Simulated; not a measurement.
Calculated with an electronic-structure code (gas phase, PBE0-D4/def2-TZVP geometries, no zero-point term in ΔE). CCSD(T)/CBS is the MP2 limit (def2-TZVPP, def2-QZVPP) plus CCSD(T) − MP2 in def2-TZVPP, frozen cores. Functionals use def2-TZVPP. HSE06 is defined as in plane-wave codes. Elements past krypton have def2 core potentials. For Te outer-core shells are correlated without core-valence functions, which leaves a few kJ/mol of doubt a bond. One conformer a species, not always the lowest.

`C=C[SiH2][SiH2]F` + `[SiH3][TeH]` → `C=C[Te][SiH3]` + `F[SiH2][SiH3]`  (substitution at a C–Si bond)

```
          level  ΔE (kJ/mol)  difference from CCSD(T)/CBS
      r2SCAN-D4         33.2                          3.8
     r2SCANh-D4         34.4                          5.0
     r2SCAN0-D4         36.1                          6.7
       HSE06-D4         33.5                          4.1
   CAM-B3LYP-D4         35.9                          6.5
         revPBE         29.8                          0.4
         r2SCAN         33.1                          3.7
           PBE0         34.4                          5.0
          BHLYP         37.9                          8.5
      CAM-B3LYP         36.7                          7.3
    HF/def2-SVP         47.3                         17.9
  HF/def2-TZVPP         41.5                         12.1
 MP2/def2-TZVPP         26.2                         -3.2
CCSD/def2-TZVPP         33.5                          4.1
 MP2/def2-QZVPP         25.2                         -4.2
 CCSD/CBS(def2)         32.1                          2.7
    CCSD(T)/CBS         29.4                            0
```

Largest T1 diagnostic among the species: 0.012.

At CCSD(T), def2-SVP lies +8.2 kJ/mol from the extrapolated value and def2-TZVPP +1.4 kJ/mol. From BLYP to BHLYP (50 % exact exchange), in def2-TZVPP and without D4, ΔE moves by +7.9 kJ/mol. Leaving LDA and LC-ωPBE aside and taking each functional with its dispersion term where it has one, the values, not all of them listed here, spread over 8.1 kJ/mol, from BLYP-D4 to r2SCAN0-D4.

CCSD(T)/CBS has its own doubt, a few kJ/mol and more with outer-core shells, so smaller differences from it don't rank the levels.

Wall times of runs on species here (6 to 12 atoms): BLYP-D4/def2-TZVPP single point (4 runs), 1.1 to 2.5 s each; PBE0-D4/def2-TZVPP single point (4 runs), 1.6 to 4.1 s each; B3LYP-D4/def2-TZVPP single point (4 runs), 2 to 6.5 s each; r2SCANh-D4/def2-TZVPP single point (4 runs), 2.4 to 7.5 s each; PBE0-D4/def2-TZVP relaxation (4 runs), 8.5 to 43 s each; PBE0-D4/def2-TZVP vibrational analysis (4 runs), 40 s to 3.4 min each. They ran on 2 to 4 threads of Arm Neoverse V1 (where recorded). Some hosts were shared with other jobs. The program was a development build.
